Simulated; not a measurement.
Q: Coulomb parameter of the 5f shell of neutral protactinium in the model configuration [Rn] 5f0.5 6d1 7s2 7p1.5, as a second difference U = [E(n + 0.5) + E(n - 0.5) - 2 E(n)] / (0.5)^2 with all orbitals relaxed. "Bare": the charge of the atom changes with n. "Screened": the 7p shell takes up the change at fixed total charge, which measures U(5f,5f) + U(7p,7p) - 2 U(5f,7p). Method: Dirac Kohn-Sham, BLYP, spin-unpolarised, spherical densities, finite nucleus; open shells are shared between the two j in proportion to 2j + 1; Fermi nuclear charge, rms radius 5.6995 fm; computed with a radial shooting solver on a logarithmic mesh with Libxc functionals. Estimate both.

A: U(bare) = 10.398 eV, U(screened by 7p) = 5.054 eV. The step up makes a negative ion, whose loosely bound charge lowers the bare value.

Run times: 5 timed runs behind this took 0.22 to 0.31 s of wall time each (median 0.23 s), on one thread (processor not recorded).
